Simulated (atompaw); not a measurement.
Cutoff test, V (Z = 23), PAW (atompaw)

* Element: vanadium
* Generator: atompaw 4.2.0.5
* Type: PAW
* Functional: PBE
* Relativity: scalar-relativistic
* Frozen core: [Ar]
* Valence charge: 5
* Reference configuration: 3d3 4s0 4p0 (charge +2)
* Partial waves: 4s (bound, empty): rc 2.65 bohr; 4s channel at -0.3 Ry: rc 2.65 bohr; 4p (bound, empty): rc 2.65 bohr; 4p channel at 0.9 Ry: rc 2.65 bohr; 3d (bound): rc 2.65 bohr; 3d channel at -0.65 Ry: rc 1.10 bohr
* Local potential: ultrasoft scheme with l = 3 at 0 Ry, radius 1.80 bohr
* Core correction: smooth core density matched at 2.55 bohr
* Augmentation charge: sinc compensation charge, radius 2.25 bohr; PAW radius 2.65 bohr; waves and projectors: custom polynom vanderbiltortho

The pseudo-atom Hamiltonian at the reference potential is diagonalised in spherical Bessel functions j_l(qr) that vanish at 20 bohr, with q² up to the cutoff. All-electron valence levels (Ry): 4s -1.3082, 4p -0.9527, 3d -1.5668.

**Question.** How do the lowest levels (Ry) of each channel move with the cutoff, and are there ghosts?

**Answer.**

```tsv
cutoff (Ry)	s #1	s #2	s #3	p #1	p #2	d #1	d #2	f #1	f #2	Σ f·Δε (mRy)
8	-6.8376	-1.3079	-0.5096	-0.9520	-0.4001	-1.5365	-0.4538	-0.2827	-0.1606	90.6
10	-12.8187	-1.3079	-0.5096	-0.9525	-0.4004	-1.5585	-0.4585	-0.2828	-0.1607	24.7
12	-16.4090	-1.3080	-0.5097	-0.9528	-0.4018	-1.5651	-0.4608	-0.2829	-0.1608	4.9
15	-18.0474	-1.3081	-0.5097	-1.7166	-0.9526	-1.5662	-0.4621	-0.2830	-0.1609	1.6
18	-18.8721	-1.3082	-0.5097	-2.2270	-0.9527	-1.5663	-0.4638	-0.2830	-0.1610	1.3
21	-19.0235	-1.3082	-0.5097	-2.4831	-0.9527	-1.5665	-0.4653	-0.2831	-0.1610	0.7
25	-19.0725	-1.3082	-0.5097	-2.6332	-0.9527	-1.5667	-0.4676	-0.2831	-0.1610	0.2
30	-19.0869	-1.3082	-0.5097	-2.6734	-0.9527	-1.5667	-0.4729	-0.2831	-0.1610	0.1
400	-19.0887	-1.3082	-0.5097	-2.6854	-0.9527	-1.5668	-0.5037	-0.2831	-0.1610	0.0
```

Result: ghost states, extra bound levels that the all-electron valence spectrum of the same l lacks: s at -259.7 eV, p at -36.5 eV (a true bound ghost makes a file unfit for plane-wave use); 10 mRy is reached at 12 Ry and 1 mRy at 21 Ry.

Run time: the atompaw run behind this needed 2 s of wall time on one thread (processor not recorded).
